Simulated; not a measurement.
Reactions of C4H6O2, SMILES `C=CCC(=O)O`.

Program: an electronic-structure code. Geometries: PBE0-D4/def2-TZVP. ΔE: electronic, gas phase. CBS: MP2 limit from def2 TZ/QZ plus the TZ coupled-cluster correction, frozen cores. This one scheme is used for every species, atoms too. DFT in def2-TZVPP. Open shells (•) are unrestricted, without spin–orbit coupling. Spin–orbit coupling would lower the free atoms: a little for C, O. Elements past krypton have def2 core potentials. For Ga, Te outer-core shells are correlated without core-valence functions, so the limit isn't a true one: a few kJ/mol of doubt a bond, and 10 to 20 or more in all where bonds break to atoms. Scalar relativity is left out up to krypton. Each species was taken in one conformer, which may not be the lowest.

```
                                                  reaction  r2SCAN-D4 (eV)  CCSD(T)/CBS(def2) (eV)
                `C=CCC(=O)O` + CH₃SH → `CSC(=O)O` + `C=CC`           -0.15                   -0.02
                     `C=CCC(=O)O` + H₂ → `CC(=O)O` + `C=C`           -0.54                   -0.55
                               `C=CCC(=O)O` → `C=CC(=O)OC`            0.35                    0.41
       `C=CCC(=O)O` + `[GaH3]` → `C=C[CH2][GaH2]` + `O=CO`           -0.23                   -0.22
`C=CCC(=O)O` + `[SiH3][TeH]` → `C=C[Te][SiH3]` + `CC(=O)O`           -0.01                   -0.03
                             `C=CCC(=O)O` → `C=C(C)C(=O)O`           -0.20                   -0.15
            `C=CCC(=O)O` → `[CH2]` (triplet) + `C=CC(=O)O`            4.23                    4.50
                     `C=CCC(=O)O` + H₂S → `C=CCS` + `O=CO`            0.42                    0.41
                         `C=CCC(=O)O` → 4 C• + 6 H• + 2 O•           54.21                   53.89
                                `C=CCC(=O)O` → `O=C1CCCO1`           -0.42                   -0.33
```

Largest T1 diagnostic: 0.016, for `O=CO`.

Wall times of runs on species here (2 to 12 atoms): PBE0-D4/def2-TZVPP single point (19 runs), 0.05 to 4.9 s each; r2SCAN-D4/def2-TZVPP single point (19 runs), 0.2 to 9 s each; PBE0-D4/def2-TZVP relaxation (19 runs), 0.15 to 61 s each; CCSD(T)/def2-TZVPP single point (19 runs), 0.1 s to 7.4 min each; PBE0-D4/def2-TZVP vibrational analysis (19 runs), 0.15 s to 5.1 min each. They ran on 2 to 4 threads of various AMD EPYC, Arm Neoverse and Intel Xeon processors (where recorded). Some hosts were shared with other jobs. The program was a development build.
